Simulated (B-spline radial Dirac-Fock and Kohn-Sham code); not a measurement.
# X-ray scattering factor of U⁵⁷⁺

System: uranium as U⁵⁷⁺, 1s2 2s2 2p6 3s2 3p6 3d10 4s2 4p5.

These are calculated numbers from an atomic code on a B-spline grid; the model is configuration-average Dirac-Fock orbitals. f₀ is the Fourier transform of the spherical electron density, S the Waller-Hartree incoherent function, and s = sin θ/λ.

| s (Å⁻¹) | f₀ | S |
| --- | --- | --- |
| 0 | 35.000 | 0.000 |
| 0.05 | 34.979 | 0.021 |
| 0.1 | 34.916 | 0.085 |
| 0.15 | 34.811 | 0.191 |
| 0.2 | 34.665 | 0.337 |
| 0.25 | 34.479 | 0.522 |
| 0.3 | 34.254 | 0.743 |
| 0.35 | 33.992 | 0.998 |
| 0.4 | 33.694 | 1.284 |
| 0.45 | 33.362 | 1.598 |
| 0.5 | 32.999 | 1.938 |
| 0.6 | 32.186 | 2.678 |
| 0.7 | 31.274 | 3.480 |
| 0.8 | 30.283 | 4.321 |
| 0.9 | 29.234 | 5.181 |
| 1 | 28.147 | 6.045 |
| 1.1 | 27.041 | 6.899 |
| 1.2 | 25.932 | 7.738 |
| 1.4 | 23.765 | 9.346 |
| 1.6 | 21.735 | 10.849 |
| 1.8 | 19.889 | 12.238 |
| 2 | 18.241 | 13.512 |
| 2.5 | 14.888 | 16.230 |
| 3 | 12.301 | 18.456 |
| 3.5 | 10.196 | 20.394 |
| 4 | 8.494 | 22.121 |
| 5 | 6.256 | 24.990 |
| 6 | 5.154 | 27.147 |

f₀ starts at the number of electrons, 35, and has fallen to half at s ≈ 2.11 Å⁻¹. The sum of ⟨r²⟩ over the electrons is 1.148 bohr².
